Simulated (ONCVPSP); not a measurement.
## Po (Z = 84): what ONCVPSP 4.0.1 does with a changed input

Command:

```bash
oncvpsp.x < Po.dat > Po.out
```

Input:

```
# ATOM AND REFERENCE CONFIGURATION
# atsym  z   nc   nv     iexc    psfile
  Po 84.00   13    2        4      upf
#
#   n    l    f
    1    0    2.00
    2    0    2.00
    2    1    6.00
    3    0    2.00
    3    1    6.00
    3    2   10.00
    4    0    2.00
    4    1    6.00
    4    2   10.00
    4    3   14.00
    5    0    2.00
    5    1    6.00
    5    2   10.00
    6    0    2.00
    6    1    4.00
#
# PSEUDOPOTENTIAL AND OPTIMIZATION
# lmax
    1
#
#   l,   rc,      ep,       ncon, nbas, qcut
    0    1.60    0.00    6    9    3.60
    1    1.90    0.00    4    7    3.50
#
# LOCAL POTENTIAL
# lloc, lpopt,  rc(5),   dvloc0
    4    3    1.40    0.00
#
# VANDERBILT-KLEINMAN-BYLANDER PROJECTORs
# l, nproj, debl
    0    2    0.60
    1    2    0.70
#
# MODEL CORE CHARGE
# icmod, fcfact, rcfact
    3    4.50    1.50
#
# LOG DERIVATIVE ANALYSIS
# epsh1, epsh2, depsh
   -2.00    5.00    0.02
#
# OUTPUT GRID
# rlmax, drl
    6.00    0.01
#
# TEST CONFIGURATIONS
# ncnf
    4
# nvcnf
#   n    l    f
    2
    6    0    2.00
    6    1    3.00
#
    2
    6    0    2.00
    6    1    2.00
#
    2
    6    0    2.00
    6    1    1.00
#
    2
    6    0    2.00
    6    1    0.00
#
```

This is an input that runs to its end, with one change: ncon of l = 0 set to 6. The unchanged file is no sound one. Note: ghosts flagged at negative energy: s at -83.9 eV; GHOST(+) flagged for p at 33.7 eV. A true bound ghost makes a file unfit for plane-wave use.

How does the run end?

The program refuses the input: "test_data: must have 3 <= ncon <= 5, l= 0".

```
ONCVPSP  (Optimized Norm-Conservinng Vanderbilt PSeudopotential)
scalar-relativistic version 4.0.1

test_data: must have 3 <= ncon <= 5, l=   0
ERROR: test_data found   1 ERROR; stopping
```
